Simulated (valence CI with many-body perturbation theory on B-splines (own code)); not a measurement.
Valence orbitals of Cf⁸⁴⁺

Calculated by relativistic CI+MBPT: four valence electrons over a frozen Dirac-Fock core [Ne], radial functions for each j: 11 s, 11 p, 10 d, 8 f, 5 g, 2 h, with the one-electron correlation potential Σ1 (screened to all orders), the two-electron term Σ2, the three-electron term Σ3, Breit, model QED; selected single and double excitations, second order for the rest, scaled by the run's own slope (own B-spline code, finite nucleus).

The last digits are not significant, and no measured levels were compared; by estimate large intervals hold to a few tenths of a per cent, small ones and those within an open d or f shell to about a per cent. Among the levels kept, up to 600 cm⁻¹ of a level comes from second order outside the variational space, and about a tenth of that is noise between levels of different J, which matters for small intervals.

These are the spectroscopic orbitals of the CI (the correlating ones are not listed), shaped by the core and the other valence electrons. h is the expectation value of the core's Dirac-Fock operator, without the valence repulsion; Σ1 is computed up to l = 3 at one energy for each symmetry, that of its lowest orbital but kept below the first core excitation, so for empty shells it is not the orbital's own correlation shift; Breit and QED include the response of the core.

| Orbital | h (hartree) | Σ1 (cm⁻¹) | Breit (cm⁻¹) | QED (cm⁻¹) | ⟨r⟩ (bohr) |
| --- | --- | --- | --- | --- | --- |
| 3s1/2 | -525.95 | -8892 | 140512 | 124861 | 0.1253 |
| 4s1/2 | -282.83 | -2986 | 53335 | 49564 | 0.2354 |
| 5s1/2 | -175.85 | -1369 | 25082 | 24129 | 0.3813 |
| 6s1/2 | -119.7 | -746 | 13921 | 13517 | 0.5623 |
| 7s1/2 | -86.664 | -452 | 8518 | 8314 | 0.7785 |
| 8s1/2 | -65.615 | -295 | 5588 | 5472 | 1.030 |
| 3p1/2 | -516.54 | -12063 | 237033 | 23113 | 0.1164 |
| 4p1/2 | -278.97 | -4022 | 90217 | 9097 | 0.2278 |
| 5p1/2 | -173.94 | -1858 | 42273 | 4460 | 0.3747 |
| 6p1/2 | -118.62 | -1016 | 23530 | 2507 | 0.5568 |
| 7p1/2 | -85.995 | -617 | 14424 | 1546 | 0.7742 |
| 8p1/2 | -65.173 | -403 | 9476 | 1020 | 1.027 |
| 3p3/2 | -461.28 | -8357 | 104321 | 25942 | 0.1324 |
| 4p3/2 | -256.4 | -3032 | 41446 | 10610 | 0.2494 |
| 5p3/2 | -162.64 | -1452 | 24041 | 5324 | 0.4019 |
| 6p3/2 | -112.19 | -811 | 13639 | 3040 | 0.5897 |
| 7p3/2 | -81.998 | -499 | 8472 | 1895 | 0.8127 |
| 8p3/2 | -62.521 | -330 | 5622 | 1261 | 1.071 |
| 3d3/2 | -451.32 | -11210 | 96729 | -1387 | 0.1120 |
| 4d3/2 | -252.6 | -3293 | 36180 | -118 | 0.2306 |
| 5d3/2 | -160.78 | -1488 | 17393 | 29.5 | 0.3844 |
| 6d3/2 | -111.14 | -812 | 9733 | 42.6 | 0.5734 |
| 7d3/2 | -81.346 | -494 | 6000 | 35.9 | 0.7977 |
| 3d5/2 | -439.85 | -8588 | 45642 | 4028 | 0.1167 |
| 4d5/2 | -247.65 | -2492 | 16515 | 2053 | 0.2363 |
| 5d5/2 | -158.24 | -1130 | 8276 | 1118 | 0.3914 |
| 6d5/2 | -109.67 | -619 | 4635 | 665 | 0.5817 |
| 7d5/2 | -80.421 | -378 | 2861 | 425 | 0.8074 |
| 4f5/2 | -245.77 | -2564 | 3623 | -687 | 0.2043 |
| 5f5/2 | -157.29 | -1258 | 2498 | -347 | 0.3603 |
| 6f5/2 | -109.13 | -712 | 1513 | -198 | 0.5514 |
| 7f5/2 | -80.086 | -442 | 1007 | -123 | 0.7779 |
| 4f7/2 | -243.61 | -2289 | 1277 | 467 | 0.2072 |
| 5f7/2 | -156.18 | -1112 | 867 | 244 | 0.3636 |
| 6f7/2 | -108.48 | -626 | 499 | 144 | 0.5553 |
| 7f7/2 | -79.678 | -388 | 331 | 91.7 | 0.7824 |
| 5g7/2 | -156.01 |  | 84.6 | -191 | 0.3185 |
| 6g7/2 | -108.38 |  | 83.8 | -112 | 0.5105 |
| 7g7/2 | -79.613 |  | 63.9 | -70.9 | 0.7379 |
| 5g9/2 | -155.37 |  | 23.6 | 147 | 0.3207 |
| 6g9/2 | -108.01 |  | 23.1 | 85.4 | 0.5128 |
| 7g9/2 | -79.376 |  | 16.8 | 53.8 | 0.7405 |
| 6h9/2 | -107.99 |  |  |  | 0.4548 |
| 6h11/2 | -107.74 |  |  |  | 0.4565 |

Among the shells of the start configuration 3s2 3p2, Σ1 is largest in size for 3p1/2, where it is 0.011 % of h.

Lowest root of each symmetry, sizes in configuration state functions:

```
J  Parity  Roots  Reference  Variational  Second order  Change by selected CI (cm⁻¹)  Change by second order (cm⁻¹)
0    even     13         61        22320         32475                        -19416                              0
1    even     19        125        31992         92207                        -16185                            -56
2    even     28        164        31999        165490                        -16839                           -222
3    even     17        123        31998        190040                        -19048                           -231
4    even     13         79        31998        200841                        -17361                           -315
5    even      3         28        32000         69933                        -16360                            -38
0     odd     10         51        23759          7974                        -14399                             -1
1     odd     24        136        32000        130633                        -17453                           -107
2     odd     25        165        31994        126237                        -15726                           -172
3     odd     19        138        31998        226695                        -17578                           -263
4     odd     13         86        31996        152732                        -14622                           -265
5     odd      4         39        31994         70068                        -22267                            -80
6     odd      1         12        19362         80462                        -18615                            -21
```

Time and hardware: the run behind this needed 3.2 min on one thread of Intel Xeon Platinum 8175M (Skylake/Cascade Lake). The host was shared with other jobs.
